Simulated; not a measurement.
Reactions of tetrafluoromethane.

Isolated molecules relaxed with PBE0-D4/def2-TZVP; ΔE leaves out vibrations. CBS: MP2 limit from def2 TZ/QZ plus the TZ coupled-cluster correction, frozen cores. This one scheme is used for every species. DFT in def2-TZVPP. def2 core potentials past Kr. For Sn outer-core shells are correlated without core-valence functions, which leaves a few kJ/mol of doubt a bond. Each species was taken in one conformer, which may not be the lowest.

```
                                                    reaction  PBE-D4 (eV)  MP2/CBS(def2) (eV)  r2SCAN-D4 (eV)
                       `FC(F)(F)F` + H₂S → `FC(F)(F)S` + H–F         0.27                0.20            0.39
         `FC(F)(F)F` + `C[SiH2]O` → `C[SiH2]OC(F)(F)F` + H–F        -0.10               -0.19           -0.07
`FC(F)(F)F` + `[OH][SnH2][F]` → `[F][SnH2][O]C(F)(F)F` + H–F        -0.18               -0.28           -0.17
                 `FC(F)(F)F` + `FBF` → `FB(F)C(F)(F)F` + H–F        -0.01               -0.04            0.11
```

Task: Give the CCSD(T)/CBS values in the same order. (An estimate is asked.)

Result: the program gave: 0.27, -0.17, -0.26, -0.01 eV.

Largest T1 diagnostic: 0.014, for `[OH][SnH2][F]`.

Wall times of runs on species here: PBE0-D4/def2-TZVP vibrational analysis (8 runs), 1.2 s to 2.1 min each. They ran on 2 to 4 threads of AMD EPYC 7R13 or Arm Neoverse V2 (where recorded). Some shared hosts; development build.
